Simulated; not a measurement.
Fr II, 86 electrons, occupied as [Rn]. Method: scalar-relativistic Kohn-Sham, Slater X-alpha with alpha = 0.881, spin-polarised, spherical densities, point nucleus; computed with a radial shooting solver on a logarithmic mesh with Libxc functionals.

Unscreened Slater integrals over Kohn-Sham orbitals (hartree). They are taken over the spin-up orbitals.

| integral | value |
|---|---|
| F0(6p,6p) | 0.41539 |
| F2(6p,6p) | 0.22605 |
| F0(6p,6s) | 0.45728 |
| G1(6p,6s) | 0.28320 |
| F0(6p,5d) | 0.51065 |
| F2(6p,5d) | 0.16411 |
| G1(6p,5d) | 0.052543 |
| G3(6p,5d) | 0.048181 |
| F0(6p,5p) | 0.52224 |
| F2(6p,5p) | 0.13524 |
| G0(6p,5p) | 0.022790 |
| G2(6p,5p) | 0.031186 |
| F0(6s,6s) | 0.52130 |
| F0(6s,5d) | 0.61635 |
| G2(6s,5d) | 0.11245 |
| F0(6s,5p) | 0.63636 |
| G1(6s,5p) | 0.052718 |
| F0(5d,5d) | 0.88420 |
| F2(5d,5d) | 0.46778 |
| F4(5d,5d) | 0.31662 |
| F0(5d,5p) | 0.96189 |
| F2(5d,5p) | 0.49860 |
| G1(5d,5p) | 0.61777 |
| G3(5d,5p) | 0.38802 |
| F0(5p,5p) | 1.0696 |
| F2(5p,5p) | 0.57762 |

Timing: the run behind this needed 0.38 s (wall time) on one thread (processor not recorded).
